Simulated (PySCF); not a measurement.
bromotrifluoromethane cation (CBrF3), SMILES FC(F)(F)Br (connectivity only; charge and spin as stated), charge +1, multiplicity 2.

Geometry optimised at B3LYP-D3(BJ)/def2-SVP. The spin state was assumed, not searched.

Two levels are set side by side: PBE/def2-TZVP (PySCF) and r2SCAN/def2-TZVP (PySCF). Same geometry, gas phase. Differences are taken from unrounded values.

```tsv
quantity	r2SCAN
α-spin orbital gap (eV)	4.65
β-spin orbital gap (eV)	0.94
mean polarisability (bohr³)	34.4
```

Task: What does PBE give, and how far is it from r2SCAN? (Estimate from the structure and the level; the computed values follow.)

Result: 
```tsv
quantity	PBE	PBE minus r2SCAN
α-spin orbital gap (eV)	4.12	-0.53
β-spin orbital gap (eV)	0.22	-0.71
mean polarisability (bohr³)	35.5	1.1
```

Rough cost on one machine, each run with all the roots and properties that it gave: r2SCAN against PBE about 5 times.
